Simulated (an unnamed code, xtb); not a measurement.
# C4H4F2O2S: which of two isomers lies lower

Structure I: `O=S1(=O)C=C(F)[C@H](F)C1`, a singlet. Structure II: `CSC(C(=O)O)=C(F)F`, a singlet. Both are isolated molecules in the gas phase, relaxed with r2SCAN-D4/def2-SVP; the shapes shown needn't be the lowest conformers.

I (Å):

```xyz
13

C    -2.1345    1.6902   -0.0466
C    -0.9941    2.3674    0.1005
C     0.2879    1.7443   -0.3853
C    -0.0057    0.2795   -0.6742
F    -0.8907    3.5882    0.6021
F     0.6957    2.4113   -1.5264
O    -2.2366    0.1784   -2.2269
O    -2.2966   -0.9671    0.0445
S    -1.8309    0.1157   -0.8232
H    -3.1491    2.0069    0.1986
H     1.0844    1.8648    0.3710
H     0.2884   -0.3797    0.1542
H     0.4512   -0.0488   -1.6178
```

II (Å):

```xyz
13

C    -0.7148    2.7601   -1.8010
C    -0.5150    0.4117   -0.3472
C    -1.1075    0.7870    0.9624
C    -0.6880   -0.8527   -0.8059
F    -1.3013   -1.8122   -0.1768
F    -0.2269   -1.2838   -1.9483
O    -1.7838    0.0694    1.6638
O    -0.8220    2.0640    1.2939
S     0.5035    1.5113   -1.2870
H    -0.1552    3.5004   -2.3910
H    -1.1541    3.2542   -0.9231
H    -1.4980    2.3145   -2.4312
H    -1.2566    2.2083    2.1524
```

Estimate E(II) − E(I) at the level CCSD(T)/def2-SVP + ΔMP2/def2-TZVPP.

Calculated at CCSD(T)/def2-SVP + ΔMP2/def2-TZVPP: E(II) − E(I) = −1.116 eV, so structure II lies lower.

How the difference moves with the method:

```json
{"level": "GFN2-xTB", "geometry": "GFN2-xTB", "E(II) − E(I) (eV)": "−0.708", "departure from the last row (eV)": "+0.408", "job, with rough time for the two": "optimisation"}
{"level": "HF/STO-3G", "geometry": "GFN2-xTB", "E(II) − E(I) (eV)": "−10.525", "departure from the last row (eV)": "−9.409", "job, with rough time for the two": "single point, 0.57 s"}
{"level": "r2SCAN-D4/def2-SVP//GFN2-xTB", "geometry": "GFN2-xTB", "E(II) − E(I) (eV)": "−2.664", "departure from the last row (eV)": "−1.548", "job, with rough time for the two": "single point, 5.6 s"}
{"level": "r2SCAN-D4/def2-SVP", "geometry": "r2SCAN-D4/def2-SVP", "E(II) − E(I) (eV)": "−2.634", "departure from the last row (eV)": "−1.518", "job, with rough time for the two": "optimisation, 81 s"}
{"level": "HF/def2-SVP", "geometry": "r2SCAN-D4/def2-SVP", "E(II) − E(I) (eV)": "−3.418", "departure from the last row (eV)": "−2.302", "job, with rough time for the two": "part of the CCSD(T) run"}
{"level": "MP2/def2-SVP", "geometry": "r2SCAN-D4/def2-SVP", "E(II) − E(I) (eV)": "−2.942", "departure from the last row (eV)": "−1.826", "job, with rough time for the two": "part of the CCSD(T) run"}
{"level": "CCSD(T)/def2-SVP", "geometry": "r2SCAN-D4/def2-SVP", "E(II) − E(I) (eV)": "−3.055", "departure from the last row (eV)": "−1.939", "job, with rough time for the two": "single point"}
{"level": "CCSD(T)/def2-SVP + ΔMP2/def2-TZVPP", "geometry": "r2SCAN-D4/def2-SVP", "E(II) − E(I) (eV)": "−1.116", "departure from the last row (eV)": "", "job, with rough time for the two": "single point, 2.7 min"}
```

As drawn, II has 1 C=O, 1 C–O, 1 O–H in place of 2 O=S, 1 C–C, 1 C–H. Structure I has a 5-membered ring, II no ring.

The levels shown agree on the order. The largest departure from CCSD(T)/def2-SVP + ΔMP2/def2-TZVPP is that of HF/STO-3G, 9.409 eV. The last row adds to CCSD(T) the change of the MP2 difference between the two basis sets, here +1.939 eV, a large step that makes the value less sure.

With thermal terms from frequencies at re-optimised GFN2-xTB minima (ideal gas, soft modes damped towards free rotors, one conformer each, 298.15 K, 1 atm): the zero-point term adds −0.056 eV; ΔH is −1.122 and ΔG −1.244 eV.

The correlated steps freeze 13 core orbitals. Mirror images aren't counted in ΔG. Run with the unnamed code, xtb 6.7.1; the last row on 4 threads of Arm Neoverse V1 on a shared host.
